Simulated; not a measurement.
Values are calculated unless marked as measured or tabulated.
The rhodium ion Rh4+, 41 electrons, occupied as [Kr] 4d5. Code: a radial shooting solver on a logarithmic mesh with Libxc functionals. Model: non-relativistic Kohn-Sham, LDA (Slater exchange, Perdew-Zunger correlation), spin-polarised, spherical densities, point nucleus; open shells are filled with parallel spins first (spin-orbit coupling, left out, can overturn this in heavy ions); relativity is left out, which matters for an element this heavy.

Normalised radial functions P(r) = r R(r), r in bohr:

r,4s up
0.002148,0.0691
0.002797,0.0874
0.003642,0.1093
0.004743,0.1351
0.006176,0.1642
0.008042,0.1949
0.01047,0.2241
0.01353,0.2456
0.01761,0.2524
0.02293,0.2323
0.02986,0.1724
0.03889,0.0634
0.05063,-0.0920
0.06593,-0.2666
0.08585,-0.3999
0.1118,-0.4063
0.1444,-0.2253
0.188,0.1372
0.2448,0.5169
0.3188,0.6476
0.4151,0.3400
0.5406,-0.3163
0.7039,-0.9480
0.9166,-1.1750
1.193,-0.9387
1.542,-0.5252
2.007,-0.1940
2.614,-0.0444
3.404,-0.0056
4.432,-0.0003

4s up: eigenvalue -130.91 eV, 3 radial nodes at r = 0.0437, 0.172, 0.481 bohr, <r> = 0.994 bohr, 90 % of the charge inside 1.44 bohr.

Time and hardware: the run behind this took 0.18 s (wall time) on one thread (processor not recorded).
